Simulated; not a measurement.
**One elementary step**

Start structure (CH₆GaNO, singlet), relaxed at PBE0-D4/def2-TZVP:

Ga1  (-0.228, -0.039, -0.239)
N2  (0.129, 1.710, -0.584)
O3  (-1.474, -0.817, -1.270)
H4  (-1.866, -0.239, -1.926)
C5  (0.623, -1.118, 1.141)
H6  (-0.328, 2.259, -1.291)
H7  (0.802, 2.251, -0.069)
H8  (0.846, -2.113, 0.752)
H9  (-0.052, -1.236, 1.991)
H10  (1.547, -0.660, 1.496)
(Å)

The step: CH₆GaNO ([CH3][Ga]([NH2])[OH]) → CH₃GaO ([CH3][Ga][O]) + NH₃ (still joined by a long Ga–N bond); bonds formed: N2–H4; bonds broken: O3–H4; bonds weakened to dative contacts: Ga1–N2. Basis: def2-TZVPP and def2-QZVPP; cores frozen in the correlated methods. Filled d shells of the heavier atoms are correlated. The def2 sets are not built for correlating such inner shells, so the correlated values are less sure here. Extrapolation: Hartree–Fock as exp(−7.88 √X), correlation as X^−2.97. Energies below are by CCSD(T) at an estimated basis limit (MP2 extrapolated from triple and quadruple zeta, plus CCSD(T) − MP2 in triple zeta).

Question: What are the electronic barrier and the energy of the step, from the start structure to the end structure? (To be estimated.)

Answer: Computed: Barrier 45.60 kcal/mol; step energy 37.42 kcal/mol (uphill); reverse barrier, their difference, 8.18 kcal/mol. Barrier and step energy count from the start structure, the reverse barrier from the end structure.

The saddle point: One imaginary mode of 1222i cm⁻¹.
```json
{"pair": "N2–H4", "start (Å)": "3.10", "saddle (Å)": "1.21", "end (Å)": "1.02"}
{"pair": "Ga1–N2", "start (Å)": "1.82", "saddle (Å)": "2.06", "end (Å)": "2.23"}
{"pair": "O3–H4", "start (Å)": "0.96", "saddle (Å)": "1.38", "end (Å)": "2.34"}
```

Zero-point energy (harmonic, PBE0-D4): ZPE is 46.73 kcal/mol at the start and 45.43 kcal/mol at the saddle, so the barrier goes from 45.60 to 44.30 kcal/mol.

No T1 diagnostic of these runs exceeds 0.022.

Labels in which every atom is bracketed show which atoms are joined, not bond orders.

For scale, one of the runs: CCSD(T)/def2-TZVPP, 225 basis functions, launched by `dft run in.yaml --threads 4 --pin off --events-out ev --progress --plain --max-ram 9574MiB`. The run took 2.3 min on 4 CPU threads of an Arm Neoverse V1 (shared host), with 3.8 GiB of host memory at its peak.
